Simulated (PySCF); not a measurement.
Isomers of C5H6F2O, one GFN2-xTB conformer each. Single-point energies are computed at PBE0/pcSseg-1 (PySCF, gas phase, no added dispersion term), electronic only.

Question: Rank them by PBE0/pcSseg-1 energy, lowest first (kcal/mol).
A. `[F:1][CH:2]([F:3])/[CH:4]=[CH:5]\[C@@H:6]1[CH2:7][O:8]1` with F1–C2–C4–C5 155°, C4–C5–C6–C7 56°
B. `[F:1][CH:2]([F:3])[CH2:4][O:5][C:6]1=[CH:7][CH2:8]1` with F1–C2–C4–O5 153°, C2–C4–O5–C6 75°, C4–O5–C6–C7 2°
C. `[F:1][C:2]1=[CH:3][C@@H:4]([F:5])[CH2:6][CH2:7][O:8]1` with C2–C3–C4–F5 -104°, C3–C4–C6–C7 -45°, C4–C6–C7–O8 61°, C6–C7–O8–C2 -44°
D. `[CH2:1]=[C:2]([F:3])/[C:4]([F:5])=[CH:6]\[O:7][CH3:8]` with C1–C2–C4–F5 0°, C4–C6–O7–C8 180°
E. `[CH3:1]/[C:2]([F:3])=[C:4](\[CH3:5])[C:6](=[O:7])[F:8]` with C2–C4–C6–O7 180°
F. `[CH3:1][C@@H:2]1[CH2:3][C@@:4]1([F:5])[C:6](=[O:7])[F:8]` with C3–C4–C6–O7 -147°
G. `[CH2:1]=[CH:2][C@@:3]1([F:4])[O:5][C@@H:6]1[CH2:7][F:8]` with C1–C2–C3–F4 8°, O5–C6–C7–F8 180°

Answer: E (0.0), F (9.0), C (11.9), G (42.0), A (42.0), D (46.2), B (69.3).

As drawn, the lowest has a C=O bond, which the highest lacks; the highest has a three-membered ring and two fluorines on one carbon, which the lowest lacks. Neighbours under 2.5 kcal/mol apart (C=C[C@@]1(F)O[C@@H]1CF and FC(F)/C=C\[C@@H]1CO1) can change places with a better method, another conformer or zero-point energy. GFN2-xTB itself gives, in the same order: 6.6, 11.4, 0.0, 31.2, 31.5, 33.5, 58.0. GFN2-xTB puts FC1=C[C@@H](F)CCO1 lowest instead; measured from each level's own lowest isomer, the values differ by up to 12.7 kcal/mol (C=C(F)/C(F)=C\OC: 33.5 against 46.2).

Q: Which frontier levels, dipoles and rotational constants go with these structures?

A: 
| SMILES | HOMO (eV, PBE0/pcSseg-1) | LUMO (eV) | dipole (D) | A, B, C (MHz) |
| --- | --- | --- | --- | --- |
| C/C(F)=C(\C)C(=O)F | -7.84 | -1.62 | 4.94 | 3080, 1734, 1125 |
| C[C@@H]1C[C@@]1(F)C(=O)F | -8.70 | -0.71 | 3.86 | 3408, 1615, 1326 |
| FC1=C[C@@H](F)CCO1 | -7.15 | 0.50 | 2.36 | 3524, 1723, 1315 |
| C=C[C@@]1(F)O[C@@H]1CF | -7.94 | -0.50 | 1.33 | 3886, 1218, 1170 |
| FC(F)/C=C\[C@@H]1CO1 | -7.89 | -0.82 | 3.40 | 3822, 1366, 1203 |
| C=C(F)/C(F)=C\OC | -6.26 | -0.82 | 2.58 | 3453, 1381, 992.7 |
| FC(F)COC1=CC1 | -6.70 | 0.82 | 0.71 | 4927, 1169, 1005 |

Timing: 7 timed runs behind this (PBE0/pcSseg-1 NMR shielding; inputs of 14 atoms) took 16 to 48 s of wall time each (median 33 s), on one thread of Arm Neoverse N1 (where recorded). Some hosts were shared, so the times are rough.
